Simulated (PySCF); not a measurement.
Compound: C5H5O2S2 (charge -1).
SMILES: `c1(ccsc1[O-])[S@@](C)=O`

The closed-shell SCF was solved with PySCF and density fitting under several settings on one GFN2-xTB geometry (grid level 2 and gas phase unless stated).

```csv
settings,basis functions,SCF cycles,E (Eh),HOMO (eV),LUMO (eV)
LDA/MINI,58,18,-1128.1571,-0.34,3.32
"KT2/cc-pVDZ, damping 0.3 at the start, DIIS from the seventh cycle",159,27,-1152.2725,0.49,4.06
```

Q: Estimate the row for these settings: PBE0/pcSseg-1, start guess sap.

A: 
| settings | basis functions | SCF cycles | E (Eh) | HOMO (eV) | LUMO (eV) |
| --- | --- | --- | --- | --- | --- |
| PBE0/pcSseg-1, start guess sap | 192 | 20 | -1139.6401 | -0.83 | 4.62 |

Q: Over all rows, what range does the HOMO–LUMO gap span?

A: From 3.57 eV (KT2/cc-pVDZ, damping 0.3 at the start, DIIS from the seventh cycle) to 5.45 eV (PBE0/pcSseg-1, start guess sap). The functional of the narrowest has no exact exchange, that of the widest 25 % exact exchange.

Whole jobs, the steps after the SCF included, on one thread, Intel Xeon 6975P-C (x86_64) (shared host):

```tsv
settings	work after the SCF	wall time	peak memory
LDA/MINI	spin–spin couplings from 5 perturbed nuclei, spin–dipole term left out	5.9 s	0.45 GiB
KT2/cc-pVDZ, damping 0.3 at the start, DIIS from the seventh cycle	shieldings, ring-centre shieldings, charges and field gradients	46 s	0.68 GiB
PBE0/pcSseg-1, start guess sap	spin–spin couplings from 5 perturbed nuclei, spin–dipole term left out	28 s	0.95 GiB
```

Cycle counts include a coarse-grid stage where the run had one. KT2 was designed for NMR shieldings or shifts; total energies of different functionals aren't comparable. The HOMO energy is positive at KT2/cc-pVDZ; such an orbital is held in place by the finite basis.

The values belong to the conformer `[CH3:1][S@@:2](=[O:3])[c:4]1[cH:5][cH:6][s:7][c:8]1[O-:9]`: C1–S2–C4–C5 -119°.
